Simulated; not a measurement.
The numbers below are computed, except where a source is named.
All-electron atom: Th21+ in [Xe] 4f14 5d1 (the NIST ground configuration). Code: a radial shooting solver on a logarithmic mesh with Libxc functionals. Model: non-relativistic Kohn-Sham, LB94 model potential, spin-polarised, spherical densities, point nucleus; open shells are filled with parallel spins first (spin-orbit coupling, left out, can overturn this in heavy ions); relativity is left out, which matters for an element this heavy.

Unscreened Slater integrals over Kohn-Sham orbitals (eV). They are taken over the spin-up orbitals.

F0(5d,5d): 30.215
F2(5d,5d): 16.142
F4(5d,5d): 11.160
F0(5d,5p): 31.098
F2(5d,5p): 16.647
G1(5d,5p): 21.126
G3(5d,5p): 13.504
F0(5d,5s): 31.499
G2(5d,5s): 16.452
F0(5d,4f): 37.800
F2(5d,4f): 11.077
F4(5d,4f): 5.5617
G1(5d,4f): 3.1948
G3(5d,4f): 3.4112
G5(5d,4f): 2.8765
F0(5p,5p): 32.099
F2(5p,5p): 17.391
F0(5p,5s): 32.552
G1(5p,5s): 22.634
F0(5p,4f): 39.599
F2(5p,4f): 12.286
G2(5p,4f): 3.5845
G4(5p,4f): 3.3845
F0(5s,5s): 33.033
F0(5s,4f): 40.492
G3(5s,4f): 3.6980
F0(4f,4f): 69.105
F2(4f,4f): 35.803
F4(4f,4f): 23.155
F6(4f,4f): 16.871

Derived for the open shells (J is the average intra-shell exchange parameter used in DFT+U). 5d: Racah B = F2/49 - 5 F4/441 = 0.2029 eV, C = 35 F4/441 = 0.8857 eV, C/B = 4.37, F4/F2 = 0.691, J = (F2 + F4)/14 = 1.950 eV.

Time and hardware: the calculation behind this needed 0.23 s of wall time on one thread (processor not recorded).
